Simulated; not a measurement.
Cost and result up the ladder for (MeBe-mu-Cl)2 (C2H6Be2Cl2) (12 atoms). Total charge 0; singlet. Geometry: PBE-D4/def2-SVP.

Cartesian coordinates in Å:
```
Be 0.510 0.101 1.243
Be -0.458 -0.212 -1.249
C 1.095 0.362 2.801
C -1.104 -0.347 -2.799
Cl 1.265 0.683 -0.579
Cl -1.194 -0.826 0.569
H 0.829 1.384 3.157
H 0.682 -0.346 3.552
H 2.203 0.299 2.859
H -0.330 -0.349 -3.597
H -1.722 -1.262 -2.934
H -1.776 0.513 -3.022
```

The program on 4 threads of Arm Neoverse V1 on a shared host. Times are rough, and most runs start from the orbitals of an earlier one. PBE0-D4/def2-TZVP serves as the yardstick here, not as an exact answer. Differences are given only for rows in sets of like size (and for xTB, whose basis is part of the method), since another set adds its own error. Binding counts from free atoms at the same level (Be singlet, C triplet, Cl doublet, H doublet; other spins of the atoms weren't run), without zero-point energy or a counterpoise term.

Correlated methods freeze 12 core orbitals. The rows differ in basis, and correlated rows in double-zeta sets carry the largest basis error. Another isomer (singlet) lies 0.06 eV lower at PBE0-D4/def2-TZVP; other spin states weren't run for this one.

Correlated methods converge slowly with the basis, most of all in double-zeta sets.

```
                         level  functions  wall time
               PBE-D4/def2-SVP        112      1.1 s
              PBE0-D4/def2-SVP        112      1.8 s
                  HF/def2-TZVP        210      1.9 s
                 MP2/def2-TZVP        210      2.7 s
PBE-D4/def2-TZVP (with forces)        210      2.9 s
             PBE0-D4/def2-TZVP        210      4.1 s
           r2SCAN-D4/def2-TZVP        210      4.9 s
              B97M-V/def2-TZVP        210       10 s
              CCSD(T)/def2-SVP        112       10 s
```

Q: Estimate what each level gives for the binding energy per atom (eV).

A: 
| level | binding energy per atom (eV) | difference from PBE0-D4/def2-TZVP (eV) |
| --- | --- | --- |
| PBE-D4/def2-SVP | 3.74 | – |
| PBE0-D4/def2-SVP | 3.70 | – |
| HF/def2-TZVP | 2.85 | -0.83 |
| MP2/def2-TZVP | 3.57 | -0.11 |
| PBE-D4/def2-TZVP (with forces) | 3.71 | 0.03 |
| PBE0-D4/def2-TZVP | 3.68 | 0.00 |
| r2SCAN-D4/def2-TZVP | 3.70 | 0.02 |
| B97M-V/def2-TZVP | 3.66 | -0.02 |
| CCSD(T)/def2-SVP | 3.39 | – |
